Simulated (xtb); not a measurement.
dilithium (Li2), singlet, geometry from GFN2-xTB (such geometries of metal compounds can be far from the true shape).

xtb was given this input:
```
$ xtb mol.xyz --gfn 1 --alpb acetonitrile --json

# file mol.xyz
2

Li    -0.00000000    -0.00000000    -1.14955939
Li     0.00000000     0.00000000     1.14955939
```

### Question
What does this run give for the partial charges in atom order, dipole moment, total energy, HOMO-LUMO gap?

### Answer

- partial charges in atom order: Li1 0.00, Li2 0.00
- dipole moment: 0.00 D
- total energy: -0.7359 Eh
- HOMO-LUMO gap: 1.88 eV
